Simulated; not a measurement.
Input (B3LYP-D3(BJ)/def2-TZVP):

Input:
```yaml
crystal:
  periodic: [false, false, false]
  atoms:
    - {symbol: C, position_ang: [-3.27592477, 1.26983766, -0.47453997]}
    - {symbol: C, position_ang: [-2.93836541, -0.01192530, 0.19710199]}
    - {symbol: C, position_ang: [-1.73631697, -0.79593736, -0.19361360]}
    - {symbol: C, position_ang: [-0.41273489, -0.18891065, 0.32612574]}
    - {symbol: C, position_ang: [0.79807716, -1.00693323, -0.10476919]}
    - {symbol: S, position_ang: [2.39946956, -0.38767232, 0.49639269]}
    - {symbol: C, position_ang: [2.55863263, 1.12727288, -0.48620354]}
    - {symbol: H, position_ang: [-2.66568541, 2.10845401, -0.10368277]}
    - {symbol: H, position_ang: [-3.09741009, 1.21423152, -1.55321260]}
    - {symbol: H, position_ang: [-4.31862994, 1.55091285, -0.31496867]}
    - {symbol: H, position_ang: [-3.43675306, -0.25710842, 1.12758682]}
    - {symbol: H, position_ang: [-1.67443726, -0.85877469, -1.28749006]}
    - {symbol: H, position_ang: [-1.81639135, -1.82199450, 0.17766405]}
    - {symbol: H, position_ang: [-0.32163249, 0.83427520, -0.04490127]}
    - {symbol: H, position_ang: [-0.43879703, -0.12704743, 1.41612558]}
    - {symbol: H, position_ang: [0.84416347, -1.08979361, -1.19383785]}
    - {symbol: H, position_ang: [0.72889026, -2.02254160, 0.29073056]}
    - {symbol: H, position_ang: [3.54037994, 1.54339901, -0.26472893]}
    - {symbol: H, position_ang: [1.80059321, 1.86389712, -0.22372367]}
    - {symbol: H, position_ang: [2.50399048, 0.90442388, -1.55245271]}
basis:
  gaussian:
    orbitals: def2-TZVP
hamiltonian:
  xc: b3lyp
  dispersion: d3bj
magnetization: {spin_polarized: true, initial_magnetization: 1}
phonons: {temperatures: {t_min: 298.15, t_max: 298.15, t_step: 100}}
```

Output:

```
Functional definition: B3LYP
integrals: 0.32 GiB planned
1923 factors; their error is unknown
0.38 GiB of the device are held for the grids
2.10 GiB of device memory are held for the factors and their scratch space
mean field: 2.48 GiB planned
mean field evaluation 1: about -17239.8918 eV, gradient 7.4e1 eV
mean field evaluation 2: about -16930.8846 eV, gradient 1.9e2 eV
mean field evaluation 4: about -17253.2255 eV, gradient 4.5e1 eV
mean field evaluation 8: about -17271.7803 eV, gradient 8.8e-1 eV
mean field evaluation 16: about -17271.7532 eV, gradient 7.5e-3 eV
mean field -17271.75319656 eV, -634.7252227587 hartree, gradient 4.1e-5 eV, S^2 0.754142; 0 other end points of the search recorded, 0 dependent functions left out
the calculation of the forces begins
reference -17271.75355271 eV, -634.7252358472 hartree; 33, 32 occupied and 268, 269 virtual orbitals, 1923 factors
these checks for a lower state are left out or cut short: stability, starts, cluster_reference, orbital_swaps, neighbouring_geometries, increment
integrals: 0.32 GiB planned
1923 factors; their error is unknown
0.38 GiB of the device are held for the grids
2.10 GiB of device memory are held for the factors and their scratch space
mean field: 2.47 GiB planned
mean field -17271.75297671 eV, -634.7252146793 hartree, gradient 2.5e-6 eV, S^2 0.754137; 0 other end points of the search recorded, 0 dependent functions left out
the calculation of the forces begins
reference -17271.75333291 eV, -634.7252277697 hartree; 33, 32 occupied and 268, 269 virtual orbitals, 1923 factors
these checks for a lower state are left out or cut short: stability, starts, cluster_reference, orbital_swaps, neighbouring_geometries, increment
integrals: 0.32 GiB planned
1923 factors; their error is unknown
0.38 GiB of the device are held for the grids
2.10 GiB of device memory are held for the factors and their scratch space
mean field: 2.48 GiB planned
mean field evaluation 32: about -17271.7848 eV, gradient 6.0e-4 eV
mean field -17271.75309125 eV, -634.7252188888 hartree, gradient 2.5e-6 eV, S^2 0.754148; 0 other end points of the search recorded, 0 dependent functions left out
the calculation of the forces begins
reference -17271.75344736 eV, -634.7252319754 hartree; 33, 32 occupied and 268, 269 virtual orbitals, 1923 factors
these checks for a lower state are left out or cut short: stability, starts, cluster_reference, orbital_swaps, neighbouring_geometries, increment
integrals: 0.32 GiB planned
1923 factors; their error is unknown
0.38 GiB of the device are held for the grids
2.10 GiB of device memory are held for the factors and their scratch space
mean field: 2.48 GiB planned
mean field -17271.75310042 eV, -634.7252192258 hartree, gradient 2.5e-6 eV, S^2 0.754139; 0 other end points of the search recorded, 0 dependent functions left out
the calculation of the forces begins
reference -17271.75345654 eV, -634.7252323128 hartree; 33, 32 occupied and 268, 269 virtual orbitals, 1923 factors
these checks for a lower state are left out or cut short: stability, starts, cluster_reference, orbital_swaps, neighbouring_geometries, increment
integrals: 0.32 GiB planned
1923 factors; their error is unknown
0.38 GiB of the device are held for the grids
2.10 GiB of device memory are held for the factors and their scratch space
mean field: 2.48 GiB planned
mean field -17271.75301315 eV, -634.7252160187 hartree, gradient 2.5e-6 eV, S^2 0.754146; 0 other end points of the search recorded, 0 dependent functions left out
[...]
1923 factors; their error is unknown
0.38 GiB of the device are held for the grids
2.10 GiB of device memory are held for the factors and their scratch space
mean field: 2.48 GiB planned
mean field evaluation 800: about -17271.7532 eV, gradient 2.5e-6 eV
mean field -17271.75318125 eV, -634.7252221962 hartree, gradient 2.5e-6 eV, S^2 0.754142; 0 other end points of the search recorded, 0 dependent functions left out
the calculation of the forces begins
reference -17271.75353745 eV, -634.7252352861 hartree; 33, 32 occupied and 268, 269 virtual orbitals, 1923 factors
these checks for a lower state are left out or cut short: stability, starts, cluster_reference, orbital_swaps, neighbouring_geometries, increment
integrals: 0.32 GiB planned
1923 factors; their error is unknown
0.38 GiB of the device are held for the grids
2.10 GiB of device memory are held for the factors and their scratch space
mean field: 2.48 GiB planned
mean field -17271.75310643 eV, -634.7252194466 hartree, gradient 2.5e-6 eV, S^2 0.754142; 0 other end points of the search recorded, 0 dependent functions left out
the calculation of the forces begins
reference -17271.75346255 eV, -634.7252325338 hartree; 33, 32 occupied and 268, 269 virtual orbitals, 1923 factors
these checks for a lower state are left out or cut short: stability, starts, cluster_reference, orbital_swaps, neighbouring_geometries, increment
integrals: 0.32 GiB planned
1923 factors; their error is unknown
0.38 GiB of the device are held for the grids
2.10 GiB of device memory are held for the factors and their scratch space
mean field: 2.48 GiB planned
mean field -17271.75317046 eV, -634.7252217997 hartree, gradient 2.5e-6 eV, S^2 0.754142; 0 other end points of the search recorded, 0 dependent functions left out
the calculation of the forces begins
reference -17271.75352661 eV, -634.7252348880 hartree; 33, 32 occupied and 268, 269 virtual orbitals, 1923 factors
these checks for a lower state are left out or cut short: stability, starts, cluster_reference, orbital_swaps, neighbouring_geometries, increment
integrals: 0.32 GiB planned
1923 factors; their error is unknown
0.38 GiB of the device are held for the grids
2.10 GiB of device memory are held for the factors and their scratch space
mean field: 2.47 GiB planned
mean field -17271.75318174 eV, -634.7252222143 hartree, gradient 2.5e-6 eV, S^2 0.754142; 0 other end points of the search recorded, 0 dependent functions left out
the calculation of the forces begins
reference -17271.75353791 eV, -634.7252353031 hartree; 33, 32 occupied and 268, 269 virtual orbitals, 1923 factors
these checks for a lower state are left out or cut short: stability, starts, cluster_reference, orbital_swaps, neighbouring_geometries, increment
integrals: 0.32 GiB planned
1923 factors; their error is unknown
0.38 GiB of the device are held for the grids
2.10 GiB of device memory are held for the factors and their scratch space
mean field: 2.48 GiB planned
mean field -17271.75320780 eV, -634.7252231718 hartree, gradient 2.5e-6 eV, S^2 0.754142; 0 other end points of the search recorded, 0 dependent functions left out
the calculation of the forces begins
reference -17271.75356396 eV, -634.7252362606 hartree; 33, 32 occupied and 268, 269 virtual orbitals, 1923 factors
these checks for a lower state are left out or cut short: stability, starts, cluster_reference, orbital_swaps, neighbouring_geometries, increment
integrals: 0.32 GiB planned
1923 factors; their error is unknown
0.38 GiB of the device are held for the grids
2.10 GiB of device memory are held for the factors and their scratch space
mean field: 2.48 GiB planned
mean field evaluation 832: about -17271.7532 eV, gradient 5.2e-4 eV
mean field -17271.75315754 eV, -634.7252213249 hartree, gradient 2.5e-6 eV, S^2 0.754142; 0 other end points of the search recorded, 0 dependent functions left out
the calculation of the forces begins
reference -17271.75351369 eV, -634.7252344132 hartree; 33, 32 occupied and 268, 269 virtual orbitals, 1923 factors
these checks for a lower state are left out or cut short: stability, starts, cluster_reference, orbital_swaps, neighbouring_geometries, increment
integrals: 0.32 GiB planned
1923 factors; their error is unknown
0.38 GiB of the device are held for the grids
2.10 GiB of device memory are held for the factors and their scratch space
mean field: 2.48 GiB planned
mean field -17271.75319753 eV, -634.7252227943 hartree, gradient 2.5e-6 eV, S^2 0.754142; 0 other end points of the search recorded, 0 dependent functions left out
the calculation of the forces begins
reference -17271.75355368 eV, -634.7252358827 hartree; 33, 32 occupied and 268, 269 virtual orbitals, 1923 factors
these checks for a lower state are left out or cut short: stability, starts, cluster_reference, orbital_swaps, neighbouring_geometries, increment
integrals: 0.32 GiB planned
1923 factors; their error is unknown
0.38 GiB of the device are held for the grids
2.10 GiB of device memory are held for the factors and their scratch space
mean field: 2.48 GiB planned
mean field -17271.75315749 eV, -634.7252213228 hartree, gradient 2.5e-6 eV, S^2 0.754142; 0 other end points of the search recorded, 0 dependent functions left out
the calculation of the forces begins
reference -17271.75351364 eV, -634.7252344114 hartree; 33, 32 occupied and 268, 269 virtual orbitals, 1923 factors
these checks for a lower state are left out or cut short: stability, starts, cluster_reference, orbital_swaps, neighbouring_geometries, increment
integrals: 0.32 GiB planned
1923 factors; their error is unknown
0.38 GiB of the device are held for the grids
2.10 GiB of device memory are held for the factors and their scratch space
mean field: 2.48 GiB planned
mean field -17271.75307742 eV, -634.7252183804 hartree, gradient 2.5e-6 eV, S^2 0.754142; 0 other end points of the search recorded, 0 dependent functions left out
the calculation of the forces begins
reference -17271.75343353 eV, -634.7252314673 hartree; 33, 32 occupied and 268, 269 virtual orbitals, 1923 factors
these checks for a lower state are left out or cut short: stability, starts, cluster_reference, orbital_swaps, neighbouring_geometries, increment
integrals: 0.32 GiB planned
1923 factors; their error is unknown
0.38 GiB of the device are held for the grids
2.10 GiB of device memory are held for the factors and their scratch space
mean field: 2.48 GiB planned
mean field -17271.75312167 eV, -634.7252200065 hartree, gradient 2.5e-6 eV, S^2 0.754142; 0 other end points of the search recorded, 0 dependent functions left out
the calculation of the forces begins
reference -17271.75347787 eV, -634.7252330966 hartree; 33, 32 occupied and 268, 269 virtual orbitals, 1923 factors
Total energy: -17272.54488887 eV, -634.7543169145 hartree
Atom 0 at    -3.275925     1.269838    -0.474540 Å, force    -0.000388     0.000608     0.000185 eV/Å
Atom 1 at    -2.938365    -0.011925     0.197102 Å, force     0.000366     0.000157     0.000106 eV/Å
Atom 2 at    -1.736317    -0.795937    -0.193614 Å, force    -0.000300    -0.000282    -0.000233 eV/Å
Atom 3 at    -0.412735    -0.188911     0.326126 Å, force     0.000626     0.000064     0.000161 eV/Å
Atom 4 at     0.798077    -1.006933    -0.104769 Å, force    -0.000821     0.000147    -0.000346 eV/Å
Atom 5 at     2.399470    -0.387672     0.496393 Å, force     0.000218    -0.000109     0.000308 eV/Å
Atom 6 at     2.558633     1.127273    -0.486204 Å, force    -0.000108     0.000188    -0.000262 eV/Å
Atom 7 at    -2.665685     2.108454    -0.103683 Å, force    -0.000257    -0.000561    -0.000324 eV/Å
Atom 8 at    -3.097410     1.214232    -1.553213 Å, force    -0.000043     0.000115     0.000213 eV/Å
Atom 9 at    -4.318630     1.550913    -0.314969 Å, force     0.000532    -0.000303    -0.000121 eV/Å
Atom 10 at    -3.436753    -0.257108     1.127587 Å, force    -0.000094     0.000074     0.000014 eV/Å
Atom 11 at    -1.674437    -0.858775    -1.287490 Å, force    -0.000010    -0.000010     0.000002 eV/Å
Atom 12 at    -1.816391    -1.821994     0.177664 Å, force     0.000001    -0.000021     0.000051 eV/Å
Atom 13 at    -0.321632     0.834275    -0.044901 Å, force    -0.000004    -0.000001    -0.000024 eV/Å
Atom 14 at    -0.438797    -0.127047     1.416126 Å, force    -0.000031     0.000049     0.000001 eV/Å
Atom 15 at     0.844163    -1.089794    -1.193838 Å, force     0.000055    -0.000052     0.000010 eV/Å
Atom 16 at     0.728890    -2.022542     0.290731 Å, force     0.000132    -0.000022     0.000044 eV/Å
Atom 17 at     3.540380     1.543399    -0.264729 Å, force     0.000029    -0.000044     0.000113 eV/Å
Atom 18 at     1.800593     1.863897    -0.223724 Å, force     0.000073    -0.000025     0.000063 eV/Å
Atom 19 at     2.503990     0.904424    -1.552453 Å, force     0.000025     0.000029     0.000043 eV/Å
Dipole moment:    -0.189375     0.163308    -0.199469 e Å
Vibrations: 38.07 53.20 88.06 106.90 117.20 150.03 184.65 256.14 294.70 351.79 419.66 494.04 694.77 735.44 749.10 818.66 901.85 951.92 966.98 977.89 998.00 1006.02 1041.09 1105.54 1150.26 1199.57 1238.79 1294.89 1318.46 1325.59 1356.09 1360.86 1389.12 1411.19 1462.92 1469.45 1470.89 1482.86 1484.29 1486.73 1501.88 2941.24 2987.16 3025.92 3027.33 3034.99 3036.99 3044.12 3067.36 3081.63 3090.56 3108.75 3127.20 3163.23 cm⁻¹, zero-point energy 4.751199 eV
```
